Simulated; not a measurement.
Isolated molecules relaxed with PBE0-D4/def2-TZVP; ΔE leaves out vibrations. CCSD(T)/CBS adds triple-zeta CCSD(T) − MP2 to the extrapolated MP2 energy (def2 sets, frozen cores). This one scheme is used for every species. DFT in def2-TZVPP. Elements past krypton have def2 core potentials. For Sn outer-core shells are correlated without core-valence functions, which leaves a few kJ/mol of doubt a bond. Each species was taken in one conformer, which may not be the lowest.

Consider the cleavage of the B–Si bond: `N[SiH2]BF` + `N[CH2][SnH3]` → `FBN[CH2][SnH3]` + `N[SiH3]`.

CCSD(T)/CBS gives -176.6 kJ/mol.

(1) Another level gave -181.1 kJ/mol. Which?
A. ωB97X-V/def2-TZVPP
B. r2SCAN0-D4/def2-TZVPP
C. revPBE/def2-TZVPP
D. PBE/def2-TZVPP

Largest T1 diagnostic among the species: 0.013.

Answers

(1) B. r2SCAN0-D4 -181.1, ωB97X-V -173.3, PBE -169.1, revPBE -163.2 kJ/mol.

At CCSD(T), def2-SVP lies −17.6 kJ/mol from the extrapolated value and def2-TZVPP −1.3 kJ/mol. Leaving LDA and LC-ωPBE aside and taking each functional with its dispersion term where it has one, the values, not all of them listed here, spread over 15.4 kJ/mol, from CAM-B3LYP-D4 to revPBE-D4. LDA lies −16.0 kJ/mol from PBE without D4. From PBE to PBE0 (25 % exact exchange), in def2-TZVPP and without D4, ΔE moves by −3.3 kJ/mol.

CCSD(T)/CBS has its own doubt, a few kJ/mol and more with outer-core shells, so smaller differences from it don't rank the levels.

Wall times of runs on species here (7 to 12 atoms): revPBE-D4/def2-TZVPP single point (4 runs), 0.55 to 2.5 s each; CAM-B3LYP-D4/def2-TZVPP single point (4 runs), 0.8 to 4.3 s each; r2SCAN0-D4/def2-TZVPP single point (4 runs), 1.2 to 6 s each; PBE0-D4/def2-TZVP vibrational analysis (4 runs), 15 s to 3.5 min each. They ran on 2 to 4 threads of Arm Neoverse V1 or Arm Neoverse V2 (where recorded). Some hosts were shared, and the program was a development build.
